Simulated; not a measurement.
## Molecular dynamics of CH2FOSi

input.yaml

```yaml
crystal:
  periodic: [false, false, false]
  atoms:
    - { symbol: C, position_ang: [-0.48213, 0.92258, -0.92401] }
    - { symbol: Si, position_ang: [-0.375146, -0.440827, 0.257958] }
    - { symbol: O, position_ang: [1.182886, -0.629222, 0.859068] }
    - { symbol: F, position_ang: [-0.634751, -1.850783, -0.491375] }
    - { symbol: H, position_ang: [-1.135831, 1.788324, -1.005609] }
    - { symbol: H, position_ang: [1.444972, 0.209928, 1.303958] }
magnetization:
  spin_polarized: true
  initial_magnetization: 1
basis:
  gaussian: { orbitals: STO-3G }
hamiltonian:
  xc: hf
md:
  timestep: 0.25
  n_steps: 166
  ensemble: nve
  temperature: 700.0
  initial_velocities: maxwell_boltzmann
  seed: 935449
```

Launched with:

```bash
$ dft run input.yaml --threads 1 --pin off --max-ram 2048MiB --backend cpu --events-out ev --progress --plain --runs-dir out
```

It starts from a relaxed structure.

Output, in part (one step line in 2, the closing report, with atoms numbered from 0):

```
md step     0: t =     0.00 fs  T =   700.0 K  F+E_penalty+E_count = -13495.61523149 eV  E_kin = 0.361928 eV  conserved = -13495.25330349 eV  (145 SCF iters)
md step     2: t =     0.50 fs  T =   675.6 K  F+E_penalty+E_count = -13495.60249509 eV  E_kin = 0.349316 eV  conserved = -13495.25317937 eV  (65 SCF iters)
md step     4: t =     1.00 fs  T =   615.6 K  F+E_penalty+E_count = -13495.57121163 eV  E_kin = 0.318272 eV  conserved = -13495.25293936 eV  (60 SCF iters)
md step     6: t =     1.50 fs  T =   547.8 K  F+E_penalty+E_count = -13495.53591890 eV  E_kin = 0.283212 eV  conserved = -13495.25270665 eV  (60 SCF iters)
md step     8: t =     2.00 fs  T =   499.9 K  F+E_penalty+E_count = -13495.51102203 eV  E_kin = 0.258449 eV  conserved = -13495.25257281 eV  (65 SCF iters)
md step    10: t =     2.50 fs  T =   488.0 K  F+E_penalty+E_count = -13495.50490465 eV  E_kin = 0.252324 eV  conserved = -13495.25258061 eV  (65 SCF iters)
md step    12: t =     3.00 fs  T =   511.3 K  F+E_penalty+E_count = -13495.51710324 eV  E_kin = 0.264380 eV  conserved = -13495.25272345 eV  (65 SCF iters)
md step    14: t =     3.50 fs  T =   552.7 K  F+E_penalty+E_count = -13495.53872923 eV  E_kin = 0.285783 eV  conserved = -13495.25294645 eV  (65 SCF iters)
md step    16: t =     4.00 fs  T =   585.9 K  F+E_penalty+E_count = -13495.55606207 eV  E_kin = 0.302911 eV  conserved = -13495.25315151 eV  (65 SCF iters)
md step    18: t =     4.50 fs  T =   587.1 K  F+E_penalty+E_count = -13495.55677216 eV  E_kin = 0.303546 eV  conserved = -13495.25322640 eV  (64 SCF iters)
md step    20: t =     5.00 fs  T =   548.5 K  F+E_penalty+E_count = -13495.53671753 eV  E_kin = 0.283607 eV  conserved = -13495.25311092 eV  (64 SCF iters)
md step    22: t =     5.50 fs  T =   484.3 K  F+E_penalty+E_count = -13495.50328901 eV  E_kin = 0.250426 eV  conserved = -13495.25286316 eV  (65 SCF iters)
md step    24: t =     6.00 fs  T =   423.5 K  F+E_penalty+E_count = -13495.47162696 eV  E_kin = 0.218982 eV  conserved = -13495.25264493 eV  (64 SCF iters)
md step    26: t =     6.50 fs  T =   391.4 K  F+E_penalty+E_count = -13495.45498861 eV  E_kin = 0.202393 eV  conserved = -13495.25259599 eV  (64 SCF iters)
md step    28: t =     7.00 fs  T =   394.1 K  F+E_penalty+E_count = -13495.45647987 eV  E_kin = 0.203758 eV  conserved = -13495.25272221 eV  (64 SCF iters)
md step    30: t =     7.50 fs  T =   417.1 K  F+E_penalty+E_count = -13495.46856208 eV  E_kin = 0.215647 eV  conserved = -13495.25291460 eV  (65 SCF iters)
md step    32: t =     8.00 fs  T =   437.8 K  F+E_penalty+E_count = -13495.47940960 eV  E_kin = 0.226357 eV  conserved = -13495.25305236 eV  (65 SCF iters)
md step    34: t =     8.50 fs  T =   439.4 K  F+E_penalty+E_count = -13495.48026424 eV  E_kin = 0.227189 eV  conserved = -13495.25307516 eV  (64 SCF iters)
md step    36: t =     9.00 fs  T =   418.4 K  F+E_penalty+E_count = -13495.46933338 eV  E_kin = 0.216341 eV  conserved = -13495.25299270 eV  (65 SCF iters)
md step    38: t =     9.50 fs  T =   383.9 K  F+E_penalty+E_count = -13495.45136892 eV  E_kin = 0.198509 eV  conserved = -13495.25286040 eV  (66 SCF iters)
md step    40: t =    10.00 fs  T =   351.1 K  F+E_penalty+E_count = -13495.43430341 eV  E_kin = 0.181556 eV  conserved = -13495.25274710 eV  (66 SCF iters)
md step    42: t =    10.50 fs  T =   333.2 K  F+E_penalty+E_count = -13495.42499344 eV  E_kin = 0.172288 eV  conserved = -13495.25270563 eV  (66 SCF iters)
md step    44: t =    11.00 fs  T =   334.9 K  F+E_penalty+E_count = -13495.42593099 eV  E_kin = 0.173178 eV  conserved = -13495.25275320 eV  (65 SCF iters)
md step    46: t =    11.50 fs  T =   350.8 K  F+E_penalty+E_count = -13495.43422905 eV  E_kin = 0.181368 eV  conserved = -13495.25286092 eV  (67 SCF iters)
md step    48: t =    12.00 fs  T =   368.5 K  F+E_penalty+E_count = -13495.44347915 eV  E_kin = 0.190519 eV  conserved = -13495.25296047 eV  (65 SCF iters)
md step    50: t =    12.50 fs  T =   377.1 K  F+E_penalty+E_count = -13495.44794400 eV  E_kin = 0.194964 eV  conserved = -13495.25297951 eV  (67 SCF iters)
md step    52: t =    13.00 fs  T =   375.0 K  F+E_penalty+E_count = -13495.44677775 eV  E_kin = 0.193875 eV  conserved = -13495.25290283 eV  (65 SCF iters)
md step    54: t =    13.50 fs  T =   371.0 K  F+E_penalty+E_count = -13495.44465026 eV  E_kin = 0.191840 eV  conserved = -13495.25281032 eV  (64 SCF iters)
md step    56: t =    14.00 fs  T =   375.5 K  F+E_penalty+E_count = -13495.44698530 eV  E_kin = 0.194171 eV  conserved = -13495.25281382 eV  (64 SCF iters)
md step    58: t =    14.50 fs  T =   388.2 K  F+E_penalty+E_count = -13495.45362620 eV  E_kin = 0.200697 eV  conserved = -13495.25292908 eV  (64 SCF iters)
md step    60: t =    15.00 fs  T =   396.4 K  F+E_penalty+E_count = -13495.45801244 eV  E_kin = 0.204968 eV  conserved = -13495.25304421 eV  (65 SCF iters)
md step    62: t =    15.50 fs  T =   387.7 K  F+E_penalty+E_count = -13495.45349346 eV  E_kin = 0.200450 eV  conserved = -13495.25304301 eV  (65 SCF iters)
md step    64: t =    16.00 fs  T =   361.7 K  F+E_penalty+E_count = -13495.43996002 eV  E_kin = 0.187032 eV  conserved = -13495.25292761 eV  (66 SCF iters)
md step    66: t =    16.50 fs  T =   331.1 K  F+E_penalty+E_count = -13495.42397259 eV  E_kin = 0.171176 eV  conserved = -13495.25279610 eV  (66 SCF iters)
md step    68: t =    17.00 fs  T =   310.5 K  F+E_penalty+E_count = -13495.41328001 eV  E_kin = 0.160544 eV  conserved = -13495.25273584 eV  (67 SCF iters)
md step    70: t =    17.50 fs  T =   307.2 K  F+E_penalty+E_count = -13495.41160062 eV  E_kin = 0.158838 eV  conserved = -13495.25276292 eV  (70 SCF iters)
md step    72: t =    18.00 fs  T =   318.2 K  F+E_penalty+E_count = -13495.41735659 eV  E_kin = 0.164513 eV  conserved = -13495.25284383 eV  (69 SCF iters)
md step    74: t =    18.50 fs  T =   333.7 K  F+E_penalty+E_count = -13495.42545420 eV  E_kin = 0.172513 eV  conserved = -13495.25294135 eV  (69 SCF iters)
md step    76: t =    19.00 fs  T =   341.5 K  F+E_penalty+E_count = -13495.42959294 eV  E_kin = 0.176563 eV  conserved = -13495.25302996 eV  (65 SCF iters)
md step    78: t =    19.50 fs  T =   330.9 K  F+E_penalty+E_count = -13495.42414902 eV  E_kin = 0.171070 eV  conserved = -13495.25307855 eV  (66 SCF iters)
md step    80: t =    20.00 fs  T =   296.5 K  F+E_penalty+E_count = -13495.40634615 eV  E_kin = 0.153304 eV  conserved = -13495.25304193 eV  (66 SCF iters)
md step    82: t =    20.50 fs  T =   243.9 K  F+E_penalty+E_count = -13495.37897630 eV  E_kin = 0.126084 eV  conserved = -13495.25289227 eV  (66 SCF iters)
md step    84: t =    21.00 fs  T =   191.5 K  F+E_penalty+E_count = -13495.35168311 eV  E_kin = 0.099003 eV  conserved = -13495.25267984 eV  (69 SCF iters)
md step    86: t =    21.50 fs  T =   164.3 K  F+E_penalty+E_count = -13495.33747360 eV  E_kin = 0.084927 eV  conserved = -13495.25254678 eV  (69 SCF iters)
md step    88: t =    22.00 fs  T =   177.1 K  F+E_penalty+E_count = -13495.34417616 eV  E_kin = 0.091553 eV  conserved = -13495.25262342 eV  (71 SCF iters)
md step    90: t =    22.50 fs  T =   220.7 K  F+E_penalty+E_count = -13495.36700491 eV  E_kin = 0.114117 eV  conserved = -13495.25288785 eV  (70 SCF iters)
md step    92: t =    23.00 fs  T =   264.7 K  F+E_penalty+E_count = -13495.39001832 eV  E_kin = 0.136854 eV  conserved = -13495.25316426 eV  (71 SCF iters)
md step    94: t =    23.50 fs  T =   276.9 K  F+E_penalty+E_count = -13495.39646405 eV  E_kin = 0.143192 eV  conserved = -13495.25327168 eV  (188 SCF iters)
md step    96: t =    24.00 fs  T =   244.7 K  F+E_penalty+E_count = -13495.37966162 eV  E_kin = 0.126511 eV  conserved = -13495.25315074 eV  (71 SCF iters)
md step    98: t =    24.50 fs  T =   181.6 K  F+E_penalty+E_count = -13495.34678190 eV  E_kin = 0.093903 eV  conserved = -13495.25287899 eV  (71 SCF iters)
md step   100: t =    25.00 fs  T =   119.3 K  F+E_penalty+E_count = -13495.31429571 eV  E_kin = 0.061687 eV  conserved = -13495.25260865 eV  (71 SCF iters)
md step   102: t =    25.50 fs  T =    89.4 K  F+E_penalty+E_count = -13495.29869035 eV  E_kin = 0.046207 eV  conserved = -13495.25248313 eV  (71 SCF iters)
md step   104: t =    26.00 fs  T =   106.6 K  F+E_penalty+E_count = -13495.30767125 eV  E_kin = 0.055108 eV  conserved = -13495.25256337 eV  (70 SCF iters)
md step   106: t =    26.50 fs  T =   161.6 K  F+E_penalty+E_count = -13495.33637113 eV  E_kin = 0.083570 eV  conserved = -13495.25280148 eV  (70 SCF iters)
md step   108: t =    27.00 fs  T =   226.5 K  F+E_penalty+E_count = -13495.37019661 eV  E_kin = 0.117121 eV  conserved = -13495.25307520 eV  (69 SCF iters)
md step   110: t =    27.50 fs  T =   269.0 K  F+E_penalty+E_count = -13495.39234749 eV  E_kin = 0.139098 eV  conserved = -13495.25324914 eV  (68 SCF iters)
md step   112: t =    28.00 fs  T =   268.9 K  F+E_penalty+E_count = -13495.39227330 eV  E_kin = 0.139045 eV  conserved = -13495.25322845 eV  (69 SCF iters)
md step   114: t =    28.50 fs  T =   229.2 K  F+E_penalty+E_count = -13495.37150092 eV  E_kin = 0.118493 eV  conserved = -13495.25300802 eV  (69 SCF iters)
md step   116: t =    29.00 fs  T =   176.0 K  F+E_penalty+E_count = -13495.34370368 eV  E_kin = 0.090999 eV  conserved = -13495.25270445 eV  (68 SCF iters)
md step   118: t =    29.50 fs  T =   144.8 K  F+E_penalty+E_count = -13495.32735922 eV  E_kin = 0.074848 eV  conserved = -13495.25251094 eV  (69 SCF iters)
md step   120: t =    30.00 fs  T =   157.9 K  F+E_penalty+E_count = -13495.33419775 eV  E_kin = 0.081646 eV  conserved = -13495.25255219 eV  (68 SCF iters)
md step   122: t =    30.50 fs  T =   211.0 K  F+E_penalty+E_count = -13495.36186544 eV  E_kin = 0.109089 eV  conserved = -13495.25277635 eV  (66 SCF iters)
md step   124: t =    31.00 fs  T =   278.1 K  F+E_penalty+E_count = -13495.39679701 eV  E_kin = 0.143777 eV  conserved = -13495.25301986 eV  (67 SCF iters)
md step   126: t =    31.50 fs  T =   330.1 K  F+E_penalty+E_count = -13495.42383871 eV  E_kin = 0.170685 eV  conserved = -13495.25315335 eV  (68 SCF iters)
md step   128: t =    32.00 fs  T =   350.3 K  F+E_penalty+E_count = -13495.43427325 eV  E_kin = 0.181126 eV  conserved = -13495.25314729 eV  (67 SCF iters)
md step   130: t =    32.50 fs  T =   338.6 K  F+E_penalty+E_count = -13495.42810287 eV  E_kin = 0.175066 eV  conserved = -13495.25303698 eV  (66 SCF iters)
md step   132: t =    33.00 fs  T =   308.1 K  F+E_penalty+E_count = -13495.41215311 eV  E_kin = 0.159279 eV  conserved = -13495.25287437 eV  (67 SCF iters)
md step   134: t =    33.50 fs  T =   278.5 K  F+E_penalty+E_count = -13495.39669653 eV  E_kin = 0.143978 eV  conserved = -13495.25271819 eV  (67 SCF iters)
md step   136: t =    34.00 fs  T =   268.6 K  F+E_penalty+E_count = -13495.39149781 eV  E_kin = 0.138859 eV  conserved = -13495.25263865 eV  (68 SCF iters)
md step   138: t =    34.50 fs  T =   287.6 K  F+E_penalty+E_count = -13495.40137675 eV  E_kin = 0.148682 eV  conserved = -13495.25269449 eV  (67 SCF iters)
md step   140: t =    35.00 fs  T =   328.7 K  F+E_penalty+E_count = -13495.42284106 eV  E_kin = 0.169963 eV  conserved = -13495.25287823 eV  (66 SCF iters)
md step   142: t =    35.50 fs  T =   370.9 K  F+E_penalty+E_count = -13495.44486010 eV  E_kin = 0.191774 eV  conserved = -13495.25308634 eV  (66 SCF iters)
md step   144: t =    36.00 fs  T =   390.7 K  F+E_penalty+E_count = -13495.45520635 eV  E_kin = 0.202033 eV  conserved = -13495.25317321 eV  (66 SCF iters)
md step   146: t =    36.50 fs  T =   378.9 K  F+E_penalty+E_count = -13495.44896510 eV  E_kin = 0.195894 eV  conserved = -13495.25307084 eV  (66 SCF iters)
md step   148: t =    37.00 fs  T =   347.0 K  F+E_penalty+E_count = -13495.43229145 eV  E_kin = 0.179426 eV  conserved = -13495.25286572 eV  (65 SCF iters)
md step   150: t =    37.50 fs  T =   318.2 K  F+E_penalty+E_count = -13495.41723698 eV  E_kin = 0.164506 eV  conserved = -13495.25273053 eV  (173 SCF iters)
md step   152: t =    38.00 fs  T =   307.6 K  F+E_penalty+E_count = -13495.41178935 eV  E_kin = 0.159034 eV  conserved = -13495.25275533 eV  (67 SCF iters)
md step   154: t =    38.50 fs  T =   312.8 K  F+E_penalty+E_count = -13495.41459826 eV  E_kin = 0.161726 eV  conserved = -13495.25287231 eV  (67 SCF iters)
md step   156: t =    39.00 fs  T =   320.5 K  F+E_penalty+E_count = -13495.41868411 eV  E_kin = 0.165731 eV  conserved = -13495.25295344 eV  (67 SCF iters)
md step   158: t =    39.50 fs  T =   320.8 K  F+E_penalty+E_count = -13495.41882780 eV  E_kin = 0.165887 eV  conserved = -13495.25294053 eV  (67 SCF iters)
md step   160: t =    40.00 fs  T =   314.1 K  F+E_penalty+E_count = -13495.41527693 eV  E_kin = 0.162410 eV  conserved = -13495.25286719 eV  (66 SCF iters)
md step   162: t =    40.50 fs  T =   308.0 K  F+E_penalty+E_count = -13495.41205446 eV  E_kin = 0.159252 eV  conserved = -13495.25280246 eV  (66 SCF iters)
md step   164: t =    41.00 fs  T =   309.8 K  F+E_penalty+E_count = -13495.41297315 eV  E_kin = 0.160181 eV  conserved = -13495.25279213 eV  (66 SCF iters)
md step   166: t =    41.50 fs  T =   320.9 K  F+E_penalty+E_count = -13495.41877266 eV  E_kin = 0.165933 eV  conserved = -13495.25283963 eV  (156 SCF iters)
Total energy: -13495.41877266 eV, -495.9474923719 hartree
Atom 0 at    -0.467258     0.917576    -0.894864 Å, force    -0.177499    -0.381620     0.191700 eV/Å
Atom 1 at    -0.375422    -0.474898     0.292642 Å, force     0.289661     2.281633     0.428883 eV/Å
Atom 2 at     1.194662    -0.619532     0.899112 Å, force     0.881373     1.861325    -0.266543 eV/Å
Atom 3 at    -0.655050    -1.781348    -0.540126 Å, force    -0.222599    -1.848556    -0.845138 eV/Å
Atom 4 at    -1.290206     1.239216    -1.538024 Å, force     0.144766     0.067681     0.201411 eV/Å
Atom 5 at     1.625497     0.305472     0.805962 Å, force    -0.915703    -1.980463     0.289687 eV/Å
Dipole moment:    -0.218154     0.359099     0.158088 e Å
```

The run went to its last step. The conserved energy stayed within 0.14 meV per atom of its start (net change 0.077 meV per atom), so the integration is sound. A run of 0.042 ps of so small a system gives no equilibrium averages. Limits of this set-up: minimal basis.

The same pairs are bonded in the first frame and the last. Pairs count as bonded within 1.25 times the sum of covalent radii (0.12 Å more for H–H).

Last frame:

```xyz
6
Properties=species:S:1:pos:R:3
C -0.467 0.918 -0.895
Si -0.375 -0.475 0.293
O 1.195 -0.620 0.899
F -0.655 -1.781 -0.540
H -1.290 1.239 -1.538
H 1.625 0.305 0.806
```

The run took 65 s on 1 thread of Arm Neoverse V1 (shared host), peak memory 0.077 GiB.
